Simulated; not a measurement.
Reactions of `F[Si]([SiH3])(Cl)Cl`.

Computed with an electronic-structure code on PBE0-D4/def2-TZVP structures; ΔE is electronic, products minus reactants. CBS: MP2 limit from def2 TZ/QZ plus the TZ coupled-cluster correction, frozen cores. This one scheme is used for every species, atoms too. No spin–orbit coupling; open shells (•) take unrestricted orbitals. Spin–orbit coupling would lower the free atoms: a little for Cl. Bonds to Br, Ga, Ge are less sure, by a few kJ/mol each and by 10 to 20 or more in all where they break to atoms, as the def2 sets lack core-valence functions. Scalar relativity is left out up to krypton. One conformer a species, not always the lowest.

(1) Order these by ΔE at CCSD(T)/CBS, lowest first. (An estimate is asked.)
A. `F[Si]([SiH3])(Cl)Cl` + H₂O → `O[Si]([SiH3])(Cl)Cl` + H–F
B. `F[Si]([SiH3])(Cl)Cl` → Cl• + `F[Si]([SiH3])Cl`•
C. `F[Si]([SiH3])(Cl)Cl` + CH₄ → `C[Si]([SiH3])(Cl)Cl` + H–F
D. `F[Si]([SiH3])(Cl)Cl` + `[OH][Ga]([OH])[Br]` → `[OH][Ga]([Br])[O][SiH3]` + `F[SiH](Cl)Cl`
E. `F[Si]([SiH3])(Cl)Cl` + NH₃ → `N[Si](F)(Cl)Cl` + SiH₄
F. `F[Si]([SiH3])(Cl)Cl` + `[OH][GeH3]` → `F[Si](Cl)(Cl)[O][GeH3]` + SiH₄
G. `F[Si]([SiH3])(Cl)Cl` + `O[SiH2]O` → `O[SiH](O)[Si](F)(Cl)Cl` + SiH₄

Largest T1 diagnostic: 0.015, for `F[Si]([SiH3])Cl`•.

Results:

(1) F (-1.45 eV), D (-1.04 eV), E (-0.76 eV), G (+0.16 eV), A (+0.34 eV), C (+1.37 eV), B (+4.94 eV).

Wall times of runs on species here: PBE0-D4/def2-TZVP vibrational analysis (16 runs), 0.8 s to 3.2 min each. They ran on 2 to 4 threads of various AMD EPYC, Arm Neoverse and Intel Xeon processors (where recorded), plus one NVIDIA H100 GPU for 2 of the runs. Some shared hosts and GPUs; development build.
